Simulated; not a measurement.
Reactions of C$_{2}$H$_{8}$OSSi, SMILES `CO[SiH2]CS`.

Gas-phase electronic energies from the program, PBE0-D4/def2-TZVP geometries. CBS: MP2 limit from def2 TZ/QZ plus the TZ coupled-cluster correction, frozen cores. This one scheme is used for every species. Functionals use def2-TZVPP. One conformer a species, not always the lowest.

```json
{"reaction": "`CO[SiH2]CS` + BH₃ → `B[SiH2]OC` + CH₃SH", "CCSD(T)/CBS(def2) (kJ/mol)": "24"}
{"reaction": "`CO[SiH2]CS` → `OCSC[SiH3]`", "CCSD(T)/CBS(def2) (kJ/mol)": "119"}
{"reaction": "`CO[SiH2]CS` + `CS[SiH](O)F` → `CO[SiH](F)SC` + `O[SiH2]CS`", "CCSD(T)/CBS(def2) (kJ/mol)": "?"}
{"reaction": "`CO[SiH2]CS` + PH₃ → `CO[SiH2]P` + CH₃SH", "CCSD(T)/CBS(def2) (kJ/mol)": "-17"}
{"reaction": "`CO[SiH2]CS` + `O[SiH](F)F` → `CO[SiH2][SiH](O)F` + `FCS`", "CCSD(T)/CBS(def2) (kJ/mol)": "274"}
{"reaction": "`CO[SiH2]CS` + `BN` → `BN[SiH2]OC` + CH₃SH", "CCSD(T)/CBS(def2) (kJ/mol)": "?"}
{"reaction": "`CO[SiH2]CS` + `CC#N` → `[SiH3]CS` + `COCC#N`", "CCSD(T)/CBS(def2) (kJ/mol)": "187"}
{"reaction": "`CO[SiH2]CS` + NH₃ → `CO[SiH2]N` + CH₃SH", "CCSD(T)/CBS(def2) (kJ/mol)": "-61"}
{"reaction": "`CO[SiH2]CS` + H₂S → `SC[SiH2]S` + CH₃OH", "CCSD(T)/CBS(def2) (kJ/mol)": "33"}
{"reaction": "`CO[SiH2]CS` + `BN` → `BNCS` + `CO[SiH3]`", "CCSD(T)/CBS(def2) (kJ/mol)": "?"}
```

Question: Fill in the missing values. (Best estimate.)

Answer: Computed: `CO[SiH2]CS` + `CS[SiH](O)F` → `CO[SiH](F)SC` + `O[SiH2]CS`: -2.5 kJ/mol; `CO[SiH2]CS` + `BN` → `BN[SiH2]OC` + CH₃SH: -50.8 kJ/mol; `CO[SiH2]CS` + `BN` → `BNCS` + `CO[SiH3]`: +70.9 kJ/mol.

Largest T1 diagnostic: 0.013, for PH₃.

Wall-clock times of runs on species here (3 to 13 atoms): PBE0-D4/def2-TZVPP single point (25 runs), 0.25 to 5.5 s each on 2 to 4 threads, plus one NVIDIA H100 GPU for 2 of the runs; PBE0-D4/def2-TZVP vibrational analysis (19 runs), 2.9 s to 5.5 min each on 2 to 4 threads. They ran on various AMD EPYC, Arm Neoverse and Intel Xeon processors (where recorded). Some hosts and some GPUs were shared, and the program was a development build.
